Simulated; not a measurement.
Reaction (formal exchange of groups at the Si–C bond): `O[SiH2]C[SiH](O)F` + `CC(N)F` → `N[C@@H](F)[Si@@H](O)F` + `CC[SiH2]O`

Gas-phase electronic energies from the program, PBE0-D4/def2-TZVP geometries. CCSD(T)/CBS is the MP2 limit (def2-TZVPP, def2-QZVPP) plus CCSD(T) − MP2 in def2-TZVPP, frozen cores. Functionals use def2-TZVPP. B3LYP here is the variant with VWN-RPA as its local correlation; programs differ in this. Each species was taken in one conformer, which may not be the lowest.

`O[SiH2]C[SiH](O)F`:

Cartesian coordinates in Å:
```
O -1.532 0.191 1.067
Si -0.800 -1.171 0.448
C 0.307 -0.556 -0.910
Si 1.253 0.988 -0.482
O 0.246 2.172 -0.004
F 2.269 0.589 0.690
H -2.147 0.082 1.794
H -1.840 -2.110 -0.054
H -0.023 -1.863 1.511
H -0.302 -0.347 -1.796
H 1.011 -1.352 -1.178
H 2.072 1.520 -1.590
H -0.514 1.858 0.503
```

`CC(N)F`:

Z-matrix (Å, degrees):
```
C
C 1 1.506
H 1 1.093 2 110.0
H 1 1.090 2 110.1 3 -119.9
H 1 1.090 2 110.3 3 119.5
N 2 1.409 1 112.2 3 57.8
F 2 1.415 1 107.3 3 -65.5
H 2 1.094 1 111.6 3 -179.6
H 6 1.011 2 112.2 1 -179.3
H 6 1.012 2 111.8 1 -56.1
```

`N[C@@H](F)[Si@@H](O)F`:

```xyz
11

N     0.729   -1.281   -0.690
C    -0.146   -0.902    0.332
F     0.431   -0.989    1.639
Si   -0.702    0.891    0.135
O     0.617    1.689   -0.400
F    -1.878    0.954   -0.940
H     1.510   -0.654   -0.814
H     1.031   -2.243   -0.646
H    -0.998   -1.588    0.360
H    -1.240    1.479    1.381
H     0.646    2.644   -0.357
```

`CC[SiH2]O`:

```xyz
12

C     0.424    1.403   -0.351
C     0.911   -0.014   -0.059
Si   -0.436   -1.160    0.540
O    -1.659   -1.322   -0.560
H    -0.025    1.862    0.534
H    -0.330    1.408   -1.143
H     1.239    2.054   -0.678
H     1.367   -0.454   -0.953
H     1.697    0.000    0.706
H    -0.980   -0.629    1.826
H     0.096   -2.530    0.750
H    -2.304   -0.616   -0.613
```

```csv
level,ΔE (kcal/mol)
PBE-D4,18.0
B3LYP-D4,18.3
CCSD/def2-TZVPP,19.9
MP2/def2-QZVPP,20.4
```

Q: What does CCSD(T)/CBS give? (An estimate is asked.)

A: the program gave: +19.9 kcal/mol. The listed levels differ from it by -1.9, -1.6, 0.0, 0.5 kcal/mol.

Largest T1 diagnostic among the species: 0.012.

From PBE to PBE0 (25 % exact exchange), in def2-TZVPP and without D4, ΔE moves by +1.5 kcal/mol. The D4 term adds +0.7 kcal/mol with B3LYP and +0.4 kcal/mol with PBE0; it sums over pairs of atoms, weighted by their polarisabilities, and B3LYP, whose exchange is more repulsive, gets the larger term.

CCSD(T)/CBS has its own doubt, a few kJ/mol and more with outer-core shells, so smaller differences from it don't rank the levels.

Wall-clock times of runs on species here (10 to 13 atoms): PBE-D4/def2-TZVPP single point (4 runs), 1.2 to 4.5 s each on 2 to 4 threads, plus one NVIDIA H100 GPU for one of the runs; B3LYP-D4/def2-TZVPP single point (4 runs), 2.1 to 5 s each on 2 to 4 threads, plus one NVIDIA H100 GPU for one of the runs; PBE0-D4/def2-TZVP relaxation (4 runs), 13 to 45 s each on 2 to 4 threads, plus one NVIDIA H100 GPU for one of the runs; PBE0-D4/def2-TZVP vibrational analysis (2 runs), 65 s to 1.9 min each on 2 to 4 threads. They ran on various AMD EPYC, Arm Neoverse and Intel Xeon processors. The hosts and some GPUs were shared with other jobs. The program was a development build.
